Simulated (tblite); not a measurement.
C8H15Al.
Atom-mapped SMILES: `[CH2:1]=[CH:2][C@@:3]1([CH2:4][CH3:5])[CH2:6][CH2:7][AlH:8][CH2:9]1` (hydrogens: H10, H11 on C1; H12 on C2; H13, H14 on C4; H15, H16, H17 on C5; H18, H19 on C6; H20, H21 on C7; H22 on Al8; H23, H24 on C9)

Computed with GFN2-xTB (tblite), gas phase: L-BFGS steps from a force-field or distance-geometry start until the largest atomic force falls under 0.01 eV/Å.

The end geometry, which sets the zero of energy:
```
atom  x, y, z in Å
C1     -0.5800   -0.5910    2.1527
C2     -0.4329    0.2286    1.1160
C3     -0.1457   -0.1828   -0.2946
C4     -1.2576    0.2693   -1.2622
C5     -1.7475    1.7049   -1.0944
C6      1.2064    0.4971   -0.6476
C7      2.3008    0.1113    0.3758
Al8     1.5248   -1.6383    0.9718
C9      0.0632   -1.7112   -0.3888
H10    -0.7014   -1.6602    2.0361
H11    -0.7377   -0.2111    3.1497
H12    -0.4260    1.2973    1.2903
H13    -2.1133   -0.3991   -1.1343
H14    -0.8860    0.1366   -2.2817
H15    -0.9283    2.4171   -1.1554
H16    -2.2522    1.8337   -0.1397
H17    -2.4573    1.9413   -1.8849
H18     1.4964    0.1543   -1.6428
H19     1.0759    1.5807   -0.6985
H20     3.2814    0.1620   -0.1087
H21     2.3369    0.8718    1.1695
H22     1.9480   -2.6101    2.0851
H23    -0.8791   -2.2283   -0.1745
H24     0.2994   -1.9542   -1.4312
```

Problem. These geometries come from the run, each turned onto the end geometry. Order them by energy, lowest first.
A.
```
atom  x, y, z in Å
C1     -0.6038   -0.5910    2.1421
C2     -0.4200    0.2282    1.1105
C3     -0.1391   -0.1852   -0.3015
C4     -1.2524    0.2669   -1.2668
C5     -1.7592    1.6913   -1.0587
C6      1.2089    0.4969   -0.6604
C7      2.3128    0.1028    0.3512
Al8     1.5058   -1.6160    0.9950
C9      0.0740   -1.7142   -0.3972
H10    -0.7557   -1.6559    2.0161
H11    -0.7613   -0.2109    3.1395
H12    -0.3787    1.2947    1.2929
H13    -2.0974   -0.4186   -1.1628
H14    -0.8701    0.1599   -2.2858
H15    -0.9429    2.4086   -1.0774
H16    -2.2775    1.7808   -0.1064
H17    -2.4566    1.9526   -1.8513
H18     1.4888    0.1617   -1.6604
H19     1.0781    1.5812   -0.7035
H20     3.2859    0.1062   -0.1526
H21     2.3938    0.8855    1.1188
H22     1.8890   -2.5218    2.1760
H23    -0.8722   -2.2361   -0.2138
H24     0.3381   -1.9478   -1.4359
```
B.
```
atom  x, y, z in Å
C1     -1.3749   -0.4381    1.8756
C2     -0.3289    0.0372    1.2132
C3     -0.0458   -0.2196   -0.2459
C4     -1.2339    0.1841   -1.1362
C5     -1.6580    1.6467   -0.9622
C6      1.2296    0.5413   -0.6730
C7      2.4252    0.2228    0.2646
Al8     1.7869   -1.5547    0.9202
C9      0.2587   -1.7419   -0.3544
H10    -2.1432   -1.0244    1.3959
H11    -1.5164   -0.2487    2.9273
H12     0.3736    0.6734    1.7423
H13    -2.0747   -0.4688   -0.9000
H14    -0.9600    0.0000   -2.1780
H15    -1.3070    2.2617   -1.7863
H16    -1.2608    2.0516   -0.0351
H17    -2.7400    1.7351   -0.9198
H18     1.4676    0.2252   -1.6925
H19     1.0321    1.6167   -0.7177
H20     3.3563    0.2387   -0.3145
H21     2.5465    1.0295    1.0004
H22     2.3200   -2.4389    2.0587
H23    -0.6270   -2.3208   -0.0713
H24     0.4622   -1.9887   -1.4035
```
C.
```
atom  x, y, z in Å
C1     -0.6373   -0.5848    2.1157
C2     -0.3977    0.2391    1.0989
C3     -0.1186   -0.1777   -0.3144
C4     -1.2523    0.2690   -1.2600
C5     -1.7874    1.6801   -1.0292
C6      1.2308    0.4973   -0.6746
C7      2.3266    0.0936    0.3425
Al8     1.4947   -1.5980    1.0261
C9      0.0967   -1.7080   -0.3956
H10    -0.8295   -1.6392    1.9659
H11    -0.8084   -0.2152    3.1147
H12    -0.3253    1.3038    1.2910
H13    -2.0842   -0.4326   -1.1497
H14    -0.8843    0.1877   -2.2853
H15    -0.9902    2.4180   -1.0789
H16    -2.2772    1.7551   -0.0607
H17    -2.5213    1.9280   -1.7945
H18     1.5126    0.1661   -1.6743
H19     1.1117    1.5818   -0.7130
H20     3.2932    0.0430   -0.1682
H21     2.4441    0.8926    1.0870
H22     1.8442   -2.4974    2.2242
H23    -0.8529   -2.2306   -0.2404
H24     0.4000   -1.9519   -1.4195
```
D.
```
atom  x, y, z in Å
C1     -1.5207   -0.4926    1.7513
C2     -0.4204    0.0172    1.2157
C3     -0.0431   -0.2729   -0.2262
C4     -1.2152    0.1731   -1.1167
C5     -1.5150    1.6615   -0.8594
C6      1.2172    0.5054   -0.7141
C7      2.4901    0.2586    0.1319
Al8     1.9022   -1.5050    0.8566
C9      0.2856   -1.7870   -0.2930
H10    -2.1611   -1.1447    1.1806
H11    -1.8709   -0.2707    2.7430
H12     0.1783    0.7235    1.7842
H13    -2.0883   -0.4426   -0.8965
H14    -0.9583   -0.0008   -2.1640
H15    -1.2411    2.2761   -1.7114
H16    -0.9506    2.0125    0.0014
H17    -2.5651    1.8226   -0.6433
H18     1.3851    0.1657   -1.7394
H19     1.0026    1.5718   -0.7602
H20     3.3776    0.4283   -0.4900
H21     2.5513    1.0105    0.9334
H22     2.3228   -2.2066    2.1815
H23    -0.5100   -2.3715    0.1821
H24     0.3354   -2.1127   -1.3396
```
E.
```
atom  x, y, z in Å
C1     -1.1032   -0.5442    2.0304
C2     -0.3283    0.1498    1.2033
C3     -0.0657   -0.1903   -0.2393
C4     -1.2446    0.2111   -1.1407
C5     -1.7192    1.6546   -1.0198
C6      1.2277    0.5371   -0.6655
C7      2.4293    0.1636    0.2445
Al8     1.7076   -1.5735    0.9118
C9      0.2011   -1.7131   -0.3735
H10    -1.6530   -1.4154    1.7080
H11    -1.2668   -0.2428    3.0532
H12     0.1316    1.0640    1.5653
H13    -2.0893   -0.4395   -0.9087
H14    -0.9513    0.0159   -2.1755
H15    -0.9482    2.3646   -1.3161
H16    -2.0288    1.8890   -0.0003
H17    -2.5732    1.8095   -1.6802
H18     1.4494    0.2354   -1.6913
H19     1.0547    1.6157   -0.6725
H20     3.3359    0.1692   -0.3714
H21     2.5934    0.9400    1.0048
H22     2.0925   -2.4629    2.1088
H23    -0.6883   -2.3053   -0.1410
H24     0.4249   -1.9128   -1.4266
```

Solution. A (0.004 eV), C (0.010 eV), E (0.125 eV), B (0.232 eV), D (0.418 eV).

In the order of the answer:

```
step  E above end (eV)  largest force (eV/Å)  rms force component (eV/Å)  rms distance from end (Å)  rms bond change (Å)  bond most changed (Å)
 134             0.004                  0.04                       0.013                      0.050                0.001          Al8–C9 +0.001
 114             0.010                  0.06                       0.019                      0.091                0.001           C3–C6 -0.003
  86             0.125                  0.17                       0.049                      0.342                0.005          Al8–C9 -0.013
  30             0.232                  0.12                       0.036                      0.612                0.004           C2–C3 +0.011
  10             0.418                  0.26                       0.078                      0.707                0.007           C2–C3 +0.021
```

What follows is the cost of the whole relaxation. On one thread, Arm Neoverse N1 (aarch64), on a shared host, this took 2.7 s.
